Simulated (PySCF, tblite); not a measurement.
Isomers of C6H13NOSi2, one GFN2-xTB conformer each. Single-point energies are computed at PBE0/pcSseg-1 (PySCF, gas phase, no added dispersion term), electronic only.

```
                      SMILES  GFN2-xTB relative energy (kJ/mol)
    CCc1ccoc1N([SiH3])[SiH3]                                0.0
N#CC[C@@H]1C[SiH2][SiH2]CCO1                              310.4
  CCOC1=C[Si@H](N[SiH3])C=C1                              199.7
    CC[SiH2]C#C[SiH2]NC(C)=O                              250.8
```

Conformers: `[CH3:1][CH2:2][c:3]1[cH:4][cH:5][o:6][c:7]1[N:8]([SiH3:9])[SiH3:10]` with C1–C2–C3–C4 96°; `[N:1]#[C:2][CH2:3][C@@H:4]1[CH2:5][SiH2:6][SiH2:7][CH2:8][CH2:9][O:10]1` with C2–C3–C4–C5 -63°, C3–C4–C5–Si6 -158°, C4–C5–Si6–Si7 -33°, C5–Si6–Si7–C8 72°, Si6–Si7–C8–C9 -51°; `[CH3:1][CH2:2][O:3][C:4]1=[CH:5][Si@H:6]([NH:7][SiH3:8])[CH:9]=[CH:10]1` with C1–C2–O3–C4 -179°, C2–O3–C4–C5 0°, C5–Si6–N7–Si8 173°; `[CH3:1][CH2:2][SiH2:3][C:4]#[C:5][SiH2:6][NH:7][C:8]([CH3:9])=[O:10]` with C1–C2–Si3–C4 -58°, C5–Si6–N7–C8 180°, Si6–N7–C8–C9 180°.

What does PBE0/pcSseg-1 give for the same structures?

| SMILES | PBE0/pcSseg-1 E (Eh) | PBE0/pcSseg-1 (kJ/mol) | GFN2-xTB (kJ/mol) | point group |
| --- | --- | --- | --- | --- |
| CCOC1=C[Si@H](N[SiH3])C=C1 | -944.69423 | 0.0 | 199.7 | C1 |
| CC[SiH2]C#C[SiH2]NC(C)=O | -944.69387 | 1.0 | 250.8 | C1 |
| CCc1ccoc1N([SiH3])[SiH3] | -944.68699 | 19.0 | 0.0 | C1 |
| N#CC[C@@H]1C[SiH2][SiH2]CCO1 | -944.66647 | 72.9 | 310.4 | C1 |

GFN2-xTB puts CCc1ccoc1N([SiH3])[SiH3] lowest instead; measured from each level's own lowest isomer, the values differ by up to 249.8 kJ/mol (CC[SiH2]C#C[SiH2]NC(C)=O: 250.8 against 1.0). As drawn, the lowest has an N–H bond and a C=C bond outside aromatic rings, which the highest lacks; the highest has a C≡N group and an Si–Si bond, which the lowest lacks. Neighbours about 10 kJ/mol apart or less (CCOC1=C[Si@H](N[SiH3])C=C1 and CC[SiH2]C#C[SiH2]NC(C)=O) can change places with a better method, another conformer or zero-point energy.

Which frontier levels, dipoles and rotational constants go with these structures?

```
                      SMILES  HOMO (eV, PBE0/pcSseg-1)  LUMO (eV)  dipole (D)       A, B, C (MHz)
  CCOC1=C[Si@H](N[SiH3])C=C1                     -6.30      -1.25        1.68  2917, 373.0, 345.8
    CC[SiH2]C#C[SiH2]NC(C)=O                     -7.63      -0.60        3.25  2766, 282.5, 262.4
    CCc1ccoc1N([SiH3])[SiH3]                     -5.59       0.18        0.56  1191, 906.9, 589.9
N#CC[C@@H]1C[SiH2][SiH2]CCO1                     -7.99       0.02        3.80  1634, 606.6, 511.1
```

What happens when harmonic zero-point energies from GFN2-xTB frequencies are added?

```tsv
SMILES	ZPE (kJ/mol)	electronic (kJ/mol)	with ZPE (kJ/mol)
CCOC1=C[Si@H](N[SiH3])C=C1	449.6	0.0	2.9
CC[SiH2]C#C[SiH2]NC(C)=O	445.8	1.0	0.0
CCc1ccoc1N([SiH3])[SiH3]	444.6	19.0	16.8
N#CC[C@@H]1C[SiH2][SiH2]CCO1	454.9	72.9	81.0
```

The zero-point energies span 10.3 kJ/mol. CC[SiH2]C#C[SiH2]NC(C)=O becomes the lowest.

Wall times with 23 atoms in the input: PBE0/pcSseg-1 NMR shielding in PySCF (4 runs), 2 to 2.4 min each. They ran on one thread of Arm Neoverse N1. The hosts were shared, so the times are rough.
